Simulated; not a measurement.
Seven cases of atomisation energy with Al to Br (electronic energies, kcal/mol); geometries: B3LYP-D3(BJ)/def2-TZVP. The cases were drawn at random from those of this class that have a high level and all functionals, leaving out states under which another spin lies or may lie. Left out are anions, K, Ca, elements past Kr, ionisation of Li, Na and Mg, pi-pi* triplets of linear molecules and other triplets made from a closed-shell parent. Runs that doubt their state, and full CI more than 15 mEh from coupled cluster, are set aside; a case stays where another high level and all functionals remain. AFQMC serves as high level only in triple zeta or larger, with a steady walk, a bar under 0.8 kcal/mol and agreement with other high levels or trials where they ran; where none ran, an unstable determinant or (outside 3d species) a high T1 diagnostic also bars it, so strongly correlated cases are thinned. No case was kept or dropped by the size of a functional's miss. High levels with a bar over 0.5 kcal/mol are left out too, and the seventh case lies inside the range of the six. Affinities count positive where energy is released, gaps as the second state minus the first. r2SCAN is by the program in def2-TZVPD. High levels: P = CCSD(T)/CBS(cc-pV(T+d)Z,cc-pV(Q+d)Z) + [CCSDT(Q) - CCSD(T)]/cc-pV(D+d)Z + core + X2C; Q = CCSD(T)/CBS(cc-pV(T+d)Z,cc-pV(Q+d)Z) + [CCSDT(Q) - CCSD(T)]/cc-pV(T+d)Z + core + X2C; R = CCSD(T)/CBS(cc-pVQZ,cc-pV5Z) + [CCSDT(Q) - CCSD(T)]/cc-pVTZ; S = CCSD(T)/CBS(cc-pVTZ,cc-pVQZ) + [CCSDT(Q) - CCSD(T)]/cc-pVDZ; T = CCSD(T)/CBS(def2-TZVPP,def2-QZVPP) + [CCSDT(Q) - CCSD(T)]/def2-TZVPP + [CCSDTQ - CCSDT(Q)]/def2-SVP. Radicals and triplets start from unrestricted determinants; spin-orbit coupling is neglected. Correlated methods leave the cores frozen (noble-gas shells, and filled d and f shells in the p block). Rows without X2C or -DK are non-relativistic. CBS(X,Y): correlation extrapolated as X^-3, Hartree-Fock from the larger set (Q,5: extrapolated as (X+1)exp(-9√X)). A bracket is a step between two methods taken in the basis named. Functionals run without relativity, which enters their misses. '+ core + X2C': CCSD(T) terms for core correlation (cc-pwCVTZ, 1s frozen past Ne) and scalar relativity (cc-pVTZ-DK). For partners of very few electrons the exact lower level stands in for a higher one. Spin-orbit terms, left out, reach several kcal/mol for Br and I, and more for heavier atoms.

```tsv
case	r2SCAN	level	high level
BH3S3 (SMILES SB(S)S)	552.2	P	547.0
BH2Se2 (SMILES [Se]B[SeH], doublet)	348.7	S	337.0
AlH3Se (SMILES [AlH2][SeH])	295.6	T	295.5
H4BSiO (SMILES [BH]O[SiH3], doublet)	559.8	P	555.8
GaOBrH2 (SMILES [Br][GaH][OH])	346.5	R	348.4
CH4BS (SMILES CS[BH], doublet)	569.6	P	560.8
AlPH6 (SMILES P.[AlH3])	468.7	Q	withheld
```

Task: Fit a straight line from r2SCAN to the high level over the first six rows by least squares, predict the seventh, and compare with the calculation.

Result: Means: r2SCAN 445.40, high level 440.75. Sxx = 81491.4, Sxy = 80343.9, slope 0.9859, intercept +1.63 kcal/mol; residual standard deviation 5.4 kcal/mol. Seventh row: 0.9859·(468.7) +1.63 = 463.7 kcal/mol. The calculation gave 471.1 kcal/mol: the line differs from it by -7.4, r2SCAN itself by -2.4.
